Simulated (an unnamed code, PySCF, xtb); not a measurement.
Gas-phase reaction R1 → P1, each structure at its B3LYP-D3(BJ)/def2-TZVP stationary point, reached from a drawn start; harmonic modes at that level show minima.
R1, GeH8O2Si (SMILES O.[SiH3][O][GeH3]) (charge 0, multiplicity 1):
```csv
atom,x (Å),y (Å),z (Å)
Si,1.7757,-0.5757,-0.4114
O,0.2769,0.0095,-0.0715
Ge,-1.3211,-0.1987,-0.8860
H,2.2056,-0.1564,-1.7679
H,2.7067,-0.0268,0.5980
H,1.7941,-2.0577,-0.3532
H,-1.0301,-0.7904,-2.2783
H,-2.1484,-1.1560,-0.0243
H,-1.9325,1.2015,-0.9837
O,-1.0461,1.0306,2.2344
H,-0.3504,0.7381,1.6257
H,-0.9305,1.9820,2.3182
```
P1, GeH8O2Si (SMILES O[SiH3].[OH][GeH3]) (charge 0, multiplicity 1):
```xyz
12

O     -0.0654    -0.3516    -1.5415
Ge    -1.8307    -0.0181    -1.3036
H      0.2186    -0.3197    -2.4602
H     -2.0087    -0.1380     0.2092
H     -2.1458     1.3923    -1.8288
H     -2.6268    -1.0808    -2.0802
Si     1.5037    -0.0066     1.8654
O      1.3148     0.8916     0.5050
H      2.4854    -1.1080     1.6880
H      0.2226    -0.6208     2.3068
H      1.9882     0.9082     2.9215
H      0.9442     0.4514    -0.2816
```

P less R. No zero-point or thermal terms; no spin–orbit coupling. One arrangement of each flexible species, with no search for the lowest. No counterpoise correction.

Correlated levels freeze the cores. In cc and def2 sets filled d and f shells under p-block atoms count as core.

The values were computed with the unnamed code (Gaussian basis) for Hartree–Fock, density functionals and correlated methods; PySCF for the D3/D4 terms; xtb for the GFN methods. No computed number here is a measurement.

| level | reaction energy (kcal/mol) |
|---|---|
| GFN2-xTB | -3.60 |
| HF/def2-SVPD | 3.23 |
| BLYP-D4/def2-TZVPPD | 1.35 |
| r2SCAN-D3(BJ)/def2-TZVPPD | 1.36 |
| B3LYP-D3(BJ)/def2-TZVPPD | 1.66 |
| CAM-B3LYP/def2-TZVPPD | 0.89 |
| B2PLYP-D4/def2-TZVPPD | 1.75 |
| MP2/def2-SVPD | (withheld) |
| CCSD(T)/def2-SVPD | (withheld) |

Question: Fill in the missing entries.

Answer: 
- MP2/def2-SVPD, reaction energy (kcal/mol): 3.35
- CCSD(T)/def2-SVPD, reaction energy (kcal/mol): 3.36

The unnamed code is an electronic-structure program.
